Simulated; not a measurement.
Input:

Input:
```yaml
crystal:
  periodic: [false, false, false]
  atoms:
    - {symbol: Al, position_ang: [-0.00000000, -0.00000000, -0.11472573]}
    - {symbol: H, position_ang: [0.00000000, 0.00000000, 1.49143454]}
basis:
  gaussian:
    orbitals: def2-TZVPD
hamiltonian:
  xc: {name: PBE0}
total_charge: 1
magnetization: {spin_polarized: true, initial_magnetization: 3}
```

Task: Predict the final energy of AlH⁺ in this quartet state (an excited state; the ground state is a doublet), at the fixed geometry given.

Result: -242.33825 Eh (PBE0/def2-TZVPD). The basis has 52 functions.
